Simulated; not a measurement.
Consider the redistribution: `OP[SiH2][SiH3]` + `[GaH2][N]1BC1` → `OP[SiH2][GaH2]` + `[SiH3]N1BC1`.

Computed with an electronic-structure code on PBE0-D4/def2-TZVP structures; ΔE is electronic, products minus reactants. CCSD(T)/CBS adds triple-zeta CCSD(T) − MP2 to the extrapolated MP2 energy (def2 sets, frozen cores). For Ga outer-core shells are correlated without core-valence functions, which leaves a few kJ/mol of doubt a bond. Scalar relativity is left out up to krypton. One conformer a species, not always the lowest. Close contacts that the SMILES don't draw, and that count in the energies: Ga···O 2.19 Å in `OP[SiH2][GaH2]`.

`OP[SiH2][SiH3]`:

Cartesian coordinates in Å:
```
O -2.661 0.412 1.188
P -1.643 -0.624 0.374
Si 0.050 0.787 -0.132
Si 1.879 -0.517 -0.796
H -3.569 0.216 0.944
H -0.937 -1.173 1.485
H 0.421 1.654 1.020
H -0.383 1.657 -1.260
H 1.522 -1.340 -1.982
H 2.289 -1.425 0.308
H 3.032 0.354 -1.149
```

`[GaH2][N]1BC1`:

```xyz
9

Ga    0.255    0.486   -1.749
N     0.163   -0.112   -0.014
B     0.590   -0.827    1.067
C    -0.683    0.024    1.210
H     1.456   -0.052   -2.586
H    -0.867    1.465   -2.215
H     1.435   -1.570    1.438
H    -1.678   -0.414    1.155
H    -0.671    1.000    1.694
```

`OP[SiH2][GaH2]`:

Cartesian coordinates in Å:
```
O 1.467 -0.214 0.177
P 0.496 -1.645 0.171
Si -1.405 -0.392 -0.036
Ga 0.112 1.506 0.066
H 2.188 -0.278 0.810
H 0.627 -1.905 -1.220
H -2.301 -0.693 1.114
H -2.129 -0.759 -1.285
H 0.571 2.206 -1.262
H 0.373 2.176 1.466
```

`[SiH3]N1BC1`:

```xyz
10

Si   -0.471   -1.473   -0.163
N    -0.128    0.166    0.223
B    -0.187    1.372    0.848
C     0.798    1.212   -0.322
H     0.763   -2.290   -0.032
H    -1.513   -1.970    0.769
H    -0.953   -1.570   -1.566
H    -0.734    1.951    1.723
H     1.859    1.030   -0.158
H     0.565    1.571   -1.323
```

| level | ΔE (kJ/mol) |
| --- | --- |
| CCSD(T)/def2-TZVPP | -50.6 |
| SCS-MP2/def2-QZVPP | -47.9 |
| HF/CBS(def2) | -40.7 |
| MP2/CBS(def2) | -50.9 |

Task: What does CCSD(T)/CBS give? (Best estimate.)

Result: the program gave: -49.9 kJ/mol. The listed levels differ from it by -0.7, 2.0, 9.2, -1.0 kJ/mol.

Largest T1 diagnostic among the species: 0.014.

From PBE to PBE0 (25 % exact exchange), in def2-TZVPP and without D4, ΔE moves by −4.7 kJ/mol. The D4 term adds −5.7 kJ/mol with B3LYP and −2.7 kJ/mol with PBE0; it sums over pairs of atoms, weighted by their polarisabilities, and B3LYP, whose exchange is more repulsive, gets the larger term. In def2-TZVPP, CCSD(T) changes the Hartree–Fock value by −8.0 kJ/mol (the triples alone add −1.0 kJ/mol) and MP2 changes it by −8.9 kJ/mol.

B3LYP here is the variant with VWN-RPA as its local correlation; programs differ in this.

CCSD(T)/CBS has its own doubt, a few kJ/mol and more with outer-core shells, so smaller differences from it don't rank the levels.

Wall times of runs on species here (9 to 11 atoms): PBE0-D4/def2-TZVPP single point (4 runs), 1.9 to 5.5 s each on 2 to 4 threads; MP2/def2-QZVPP single point (4 runs), 4.2 to 29 s each on 2 to 4 threads, plus one NVIDIA H100 GPU for one of the runs; PBE0-D4/def2-TZVP relaxation (4 runs), 14 to 68 s each on 2 to 4 threads, plus one NVIDIA H100 GPU for one of the runs; CCSD(T)/def2-TZVPP single point (4 runs), 4.3 s to 2.3 min each on 2 to 4 threads, plus one NVIDIA H100 GPU for one of the runs; PBE0-D4/def2-TZVP vibrational analysis (3 runs), 37 s to 3.1 min each on 2 threads, plus one NVIDIA H100 GPU for one of the runs. They ran on various AMD EPYC, Arm Neoverse and Intel Xeon processors. The hosts and some GPUs were shared, so the times are rough. The program was a development build.
